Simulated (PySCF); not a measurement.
Isomers of C2H12N2Si2, from PySCF, PBE0-D3(BJ)/def2-SVP geometry optimisation, gas phase. One conformer each, no zero-point energy, no frequencies.

Question: Which is lower in electronic energy at this level?
A. `[CH3:1][Si:2]([NH2:3])([NH2:4])[CH2:5][SiH3:6]` with C1–Si2–N3–H 36° and 180°, C1–Si2–N4–H -83° and 61°, C1–Si2–C5–Si6 66°: A = 3297, B = 1293, C = 1237 MHz, dipole 1.15 D
B. `[CH3:1][NH:2][Si@@H:3]([NH2:4])[CH2:5][SiH3:6]` with C1–N2–Si3–N4 145°, N2–Si3–N4–H 156° and -59°, N2–Si3–C5–Si6 29°: A = 2468, B = 1661, C = 1079 MHz, dipole 1.76 D

Answer: A. That is `C[Si](N)(N)C[SiH3]`, 17.0 kcal/mol below the other.

```
             SMILES                                   mapped SMILES      E (Eh)  relative (kcal/mol)  relative (kJ/mol)  dipole (D)
 C[Si](N)(N)C[SiH3]  [CH3:1][Si:2]([NH2:3])([NH2:4])[CH2:5][SiH3:6]  -771.22242                  0.0                0.0        1.15
CN[Si@@H](N)C[SiH3]  [CH3:1][NH:2][Si@@H:3]([NH2:4])[CH2:5][SiH3:6]  -771.19539                 17.0               71.0        1.76
```

Of two timed runs behind this (PBE0-D3(BJ)/def2-SVP geometry optimisation; inputs of 18 atoms), the shorter took 93 s of wall time and the longer 2.6 min, on one thread (processor not recorded).
